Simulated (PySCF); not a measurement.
GeH5P, SMILES [GeH3][PH2]. Atoms are numbered in the order given.

```xyz
7

Ge    -0.7397    -0.0032     0.0000
P      1.5975     0.1190     0.0000
H     -1.2564     0.7260     1.2523
H     -1.2564     0.7260    -1.2523
H     -1.2740    -1.4468     0.0000
H      1.7472    -0.8434     1.0323
H      1.7472    -0.8434    -1.0323
```

Geometry optimised at B3LYP-D3(BJ)/def2-TZVP.

These are ωB97X/def2-TZVPD (PySCF) values and carry that method's errors.

Mulliken values depend strongly on the basis, most of all with diffuse functions as here. ESP charges are fitted to the potential on shells at 1.4 to 2.0 van der Waals radii. Atomic charges (e):

```
atom  meta-Löwdin    IAO  ESP fit  Mulliken
----  -----------  -----  -------  --------
Ge1             …   0.36     0.20      0.16
P2              …  -0.06    -0.25     -0.32
H3              …  -0.09    -0.03     -0.01
H4              …  -0.09    -0.03     -0.01
H5              …  -0.09    -0.06     -0.01
H6              …  -0.01     0.09      0.10
H7              …  -0.01     0.09      0.10
```

**Question.** Fill in the missing entries. (An estimate is asked for; the answer gives what the named calculation found.)

**Answer.** 
- Ge1, meta-Löwdin: 0.28
- P2, meta-Löwdin: -0.12
- H3, meta-Löwdin: -0.06
- H4, meta-Löwdin: -0.06
- H5, meta-Löwdin: -0.07
- H6, meta-Löwdin: 0.01
- H7, meta-Löwdin: 0.01
